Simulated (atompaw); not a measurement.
# Scattering properties, PAW (atompaw) potential for nobelium (No)

- Element: No (Z = 102)
- Generator: atompaw 4.2.0.5
- Type: PAW
- Functional: LDA (PW92)
- Relativity: scalar-relativistic
- Frozen core: [Xe] 4f14 5d10
- Valence charge: 24
- Reference configuration: 5f14 6s2 6p6 6d0 7s1.75 7p0 (charge +0.25)
- Partial waves: 6s (bound): rc 2.25 bohr; 7s (bound): rc 2.15 bohr; 6p (bound): rc 2.50 bohr; 7p (bound, empty): rc 2.40 bohr; 6d (bound, empty): rc 3.00 bohr; 6d channel at 1.2 Ry: rc 3.00 bohr; 5f (bound): rc 1.15 bohr; 5f channel at -0.25 Ry: rc 1.15 bohr
- Local potential: bessel scheme, radius 2.60 bohr
- Core correction: smooth core density matched at 1.60 bohr
- Augmentation charge: besselshape compensation charge, radius 2.25 bohr; PAW radius 3.00 bohr; waves and projectors: custom polynom2 7 10 vanderbiltortho

The phase is arctan(r·u′/u) with u = r·R(r), unwrapped; energies in Ry, scanned from -7 to 5 Ry. A pole is an energy at which the radial function vanishes at the test radius. The pseudo phase is shifted by a multiple of π to meet the all-electron one at the reference energy, and phase errors are pseudo minus all-electron; the curves can meet again beyond the range given. Levels narrower than the energy grid can be missing from the lists of poles.

**Question.** For each channel, where are the poles, and over which energies does the pseudopotential scatter like the atom?

**Answer.**

```tsv
channel	radius (bohr)	reference energy (Ry)	poles, all-electron	poles, pseudo	unbroken range about the reference energy with phases within 0.05 rad	phase error 1 Ry above the reference energy (rad)
s	3.00	-0.42	-4.84, 1.57	-4.84, 1.54	below 3.6	-0.001
p	3.00	-0.14	-1.91, 3.48	-1.91, 3.65	the whole range	+0.014
d	3.00	-0.13	0.77	0.77	below 2.7	+0.000
f	3.00	-0.56	-0.52, 3.66	-0.52, 3.80	the whole range	+0.000
```

A Bessel basis up to 400 Ry misses an occupied level by 0.35 Ry, so cutoffs and ghosts were not judged.

Phases in the p channel:

| E (Ry) | all-electron | pseudo |
| --- | --- | --- |
| -7.00 | 1.438 | 1.438 |
| -6.52 | 1.432 | 1.432 |
| -6.04 | 1.426 | 1.426 |
| -5.56 | 1.418 | 1.419 |
| -5.08 | 1.410 | 1.410 |
| -4.60 | 1.399 | 1.400 |
| -4.12 | 1.386 | 1.386 |
| -3.64 | 1.368 | 1.369 |
| -3.16 | 1.341 | 1.341 |
| -2.68 | 1.286 | 1.286 |
| -2.20 | 0.830 | 0.831 |
| -1.72 | -1.690 | -1.690 |
| -1.24 | -1.795 | -1.795 |
| -0.76 | -1.873 | -1.873 |
| -0.28 | -1.984 | -1.984 |
| 0.20 | -2.217 | -2.217 |
| 0.68 | -2.911 | -2.903 |
| 1.16 | -3.984 | -3.969 |
| 1.64 | -4.388 | -4.377 |
| 2.12 | -4.543 | -4.533 |
| 2.60 | -4.625 | -4.615 |
| 3.08 | -4.678 | -4.667 |
| 3.56 | -4.719 | -4.706 |
| 4.04 | -4.754 | -4.738 |
| 4.52 | -4.789 | -4.768 |
| 5.00 | -4.828 | -4.799 |

The atompaw run behind this took 21 s of wall time on one thread (processor not recorded).
